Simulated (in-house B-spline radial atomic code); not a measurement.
Successive ionisation energies of curium; each step leads to the configuration of the next row (after the last: [Kr] 4d10). Dirac energy differences include first-order Breit, QED and recoil terms. NIST's values go from ground level to ground level; the uncertainty of those that are theory runs from under 0.1 % in few-electron ions to several per cent in heavy many-electron ones. Computed with a B-spline radial code for spherical atoms: Dirac-Hartree-Fock, jj configuration that fills j = l - 1/2 first, finite nuclei.

A number in brackets counts the electrons of a j subshell.

```
  ion                configuration  ionisation energy (eV)  tabulated value (eV)    tabulated kind  computed minus tabulated (eV)  highest orbital  largest mean radius (bohr)
Cm33+  [Kr] 4d10 4f14 5s2 5p1/2(1)                  1178.8                  1180  tabulated theory                           -1.2            5p1/2                     0.57894
Cm34+           [Kr] 4d10 4f14 5s2                  1287.1                  1300  tabulated theory                          -12.9            5s1/2                     0.56626
Cm35+           [Kr] 4d10 4f14 5s1                  1329.3                  1340  tabulated theory                          -10.7            5s1/2                     0.56293
Cm36+               [Kr] 4d10 4f14                  1585.9                  1480  tabulated theory                          105.9            4f7/2                     0.32983
Cm37+  [Kr] 4d10 4f5/2(6) 4f7/2(7)                  1654.6                  1560  tabulated theory                           94.6            4f7/2                     0.32789
Cm38+  [Kr] 4d10 4f5/2(6) 4f7/2(6)                  1724.3                  1650  tabulated theory                           74.3            4f7/2                     0.32595
Cm39+  [Kr] 4d10 4f5/2(6) 4f7/2(5)                  1795.0                  1730  tabulated theory                           65.0            4f7/2                     0.32402
Cm40+  [Kr] 4d10 4f5/2(6) 4f7/2(4)                  1866.8                  1810  tabulated theory                           56.8            4f7/2                     0.32211
Cm41+  [Kr] 4d10 4f5/2(6) 4f7/2(3)                  1939.6                  1890  tabulated theory                           49.6            4f7/2                      0.3202
Cm42+  [Kr] 4d10 4f5/2(6) 4f7/2(2)                  2013.5                  1980  tabulated theory                           33.5            4f7/2                     0.31831
Cm43+  [Kr] 4d10 4f5/2(6) 4f7/2(1)                  2088.3                  2060  tabulated theory                           28.3            4f7/2                     0.31657
Cm44+           [Kr] 4d10 4f5/2(6)                  2190.3                  2160  tabulated theory                           30.3            4f5/2                      0.3151
Cm45+           [Kr] 4d10 4f5/2(5)                  2267.7                  2240  tabulated theory                           27.7            4f5/2                     0.31357
Cm46+           [Kr] 4d10 4f5/2(4)                  2346.2                  2320  tabulated theory                           26.2            4f5/2                     0.31204
Cm47+           [Kr] 4d10 4f5/2(3)                  2425.6                  2410  tabulated theory                           15.6            4f5/2                     0.31051
Cm48+           [Kr] 4d10 4f5/2(2)                  2506.0                  2490  tabulated theory                           16.0            4f5/2                     0.30899
Cm49+           [Kr] 4d10 4f5/2(1)                  2587.5                  2580  tabulated theory                            7.5            4f5/2                     0.30747
```

Run times: 18 timed runs behind this took 0.44 to 2.7 s of wall time each (median 0.73 s), on one thread (processor not recorded).
